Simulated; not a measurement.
A geometry optimisation was started from the structure below. [CH(CH3)2]−, start shape: T-shaped; pre-relaxed with PBE0-D3(BJ)/def2-TZVPD. The geometry shown is the pre-relaxed one.

```xyz
10

C     -0.4135     0.0000     0.4708
H     -1.1128     0.0000     1.3022
C     -0.9084     0.0000    -0.9277
H     -0.0493     0.0000    -1.6189
H     -1.5194    -0.8809    -1.2573
H     -1.5194     0.8809    -1.2573
C      1.0400     0.0000     0.7454
H      1.2247     0.0000     1.8299
H      1.6292    -0.8795     0.3564
H      1.6292     0.8795     0.3564
```
Charge -1, spin multiplicity 1.

Calculation: frozen-core MP2/def2-TZVPD, restricted.

After 5 energy evaluations the energy has fallen by 0.11 kcal/mol and the intended bonds are there, in a shape that is trigonal planar. The end point (Cs): saddle of order 2, 710i, 296i cm⁻¹. The lowest imaginary mode moves mainly H2. The symmetry of the start probably held the run here.
Displaced along the imaginary mode, the structure relaxes by a further 11.8 kcal/mol and now the bonds are those of the previous point, in a shape that is pyramidal, angles summing to 325° (now against before: sorted bond angles differing by up to 11°; C–C–C–H torsions 50/69/172° against 0/61/118/180°). The end point (Cs): minimum.

Final geometry:
```xyz
10

C     -0.4161     0.4572     0.4949
H     -1.1192    -0.0397     1.1836
C     -0.8103     0.1033    -0.9242
H     -0.2128     0.6552    -1.6647
H     -0.6611    -0.9851    -1.1866
H     -1.8612     0.3369    -1.1377
C      0.9730    -0.0855     0.7602
H      1.2643     0.0061     1.8144
H      1.1047    -1.1721     0.4813
H      1.7389     0.4485     0.1787
```

Bonds are judged by distance (1.2 times the sum of covalent radii, 1.32 for bridging hydrogen, 1.5 where pieces are held stiffly; atoms across a flat four-ring of two O, N, S or halogen bridges, and doubly bridged s-block atoms, are not joined).
